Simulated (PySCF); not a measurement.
A compound of formula [C16H16NS2]+ has these computed shifts in ppm, with the number of atoms in brackets (GIAO OPBE/pcSseg-1, gas phase, PySCF SCF with an in-house response code, fitting set def2-universal-JFIT, grid level 2, non-relativistic, geometry: GFN2-xTB; 13C, 1H against isolated TMS; 15N against isolated NH3; 33S against isolated CS2).

1H: 8.24 (1), 8.20 (1), 8.14 (1), 7.73 (1), 7.31 (1), 6.65 (1), 6.43 (1), 3.58 (3), 2.85 (3), 2.78 (3)
13C: 159.7 (1), 154.0 (1), 153.8 (1), 140.9 (1), 137.8 (1), 128.7 (1), 128.1 (1), 127.4 (1), 124.5 (1), 121.9 (1), 121.8 (1), 112.3 (1), 99.7 (1), 39.3 (1), 26.4 (1), 26.3 (1)
15N: 172.8 (1)
33S: 215.4 (1), 207.2 (1)

Q: Which structure gave them?

A: CC1=CC(=Cc2sc3ccccc3[n+]2C)C=C(C)S1. Other isomers were not compared.

The OPBE/pcSseg-1 NMR shielding run behind this (35 atoms in its input) took 68 s on one thread of Intel Xeon Platinum 8259CL, with a peak memory of 0.61 GiB. The host was shared with other jobs.
